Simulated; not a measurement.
Results of a calculation; reference values are marked as such.
Db6+, 99 electrons, occupied as [Rn] 5f13 (the NIST ground configuration). Level of theory: scalar-relativistic Kohn-Sham, r2SCAN, spin-polarised, spherical densities, finite nucleus; open shells are filled with parallel spins first (spin-orbit coupling, left out, can overturn this in heavy ions); meta-GGA in the generalised Kohn-Sham scheme; Fermi nuclear charge, rms radius 5.96 fm (estimated from 0.836 A^(1/3) + 0.57 fm) (a radial shooting solver on a logarithmic mesh with Libxc functionals).

Normalised radial functions P(r) = r R(r), r in bohr:

r	6s up
0.0007456	0.0972
0.001002	0.1137
0.001348	0.1309
0.001812	0.1477
0.002436	0.1619
0.003275	0.1701
0.004439	0.1671
0.005968	0.1465
0.008024	0.1017
0.01079	0.0281
0.0145	-0.0705
0.0195	-0.1747
0.02622	-0.2419
0.03553	-0.2110
0.04777	-0.0448
0.06423	0.2027
0.08635	0.3433
0.1161	0.1650
0.1561	-0.2668
0.2099	-0.4630
0.2844	-0.0050
0.3824	0.6073
0.5141	0.4500
0.6912	-0.4683
0.9293	-1.1350
1.249	-1.0051
1.68	-0.4913
2.277	-0.1252
3.061	-0.0154
4.115	-0.0007
5.533	0.0000

6s up: eigenvalue -158.08 eV, 5 radial nodes at r = 0.0118, 0.0505, 0.131, 0.285, 0.602 bohr, <r> = 1.09 bohr, 90 % of the charge inside 1.54 bohr.

Timing: the calculation behind this took 0.29 s of wall time on one thread (processor not recorded).
